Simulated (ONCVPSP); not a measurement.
# Pseudopotential generation for Cd (Z = 48): ONCV, LDA (Perdew-Wang 92), fully relativistic.

| Property | Result |
| --- | --- |
| Element | cadmium |
| Generator | ONCVPSP 4.0.1 |
| Type | optimised norm-conserving Vanderbilt (ONCV) |
| Functional | LDA (Perdew-Wang 92) |
| Relativity | fully relativistic |
| Frozen core | [Ar] 3d10 4s2 |
| Valence charge | 18 |
| Reference configuration | 4p6 4d10 5s1.75 5p0.25 |
| Partial waves | 5s: rc 2.10 bohr, ncon 4, nbas 6, qcut 3.4 1/bohr, 2 projectors, debl 2.6 Ha; 4p+5p: rc 1.80 bohr, ncon 3, nbas 6, qcut 7.2 1/bohr, 2 projectors; 4d: rc 1.30 bohr, ncon 4, nbas 8, qcut 8.5 1/bohr, 2 projectors, debl 2.7 Ha |
| Local potential | polynomial inside 1.15 bohr (lpopt 5, dvloc0 0 Ha) |
| Core correction | none |

Open shells are filled in proportion to 2j + 1.

Task: Is a potential produced?

Result: No. ONCVPSP 4.0.1 stopped with "test_data: must have ncon+3 <= nbas <= ncon+5, l= 0": the input breaks a rule of the program on the basis size: nbas must lie between ncon + 3 and ncon + 5.

The ONCVPSP run behind this lasted 0.01 s of wall time on one thread (processor not recorded).
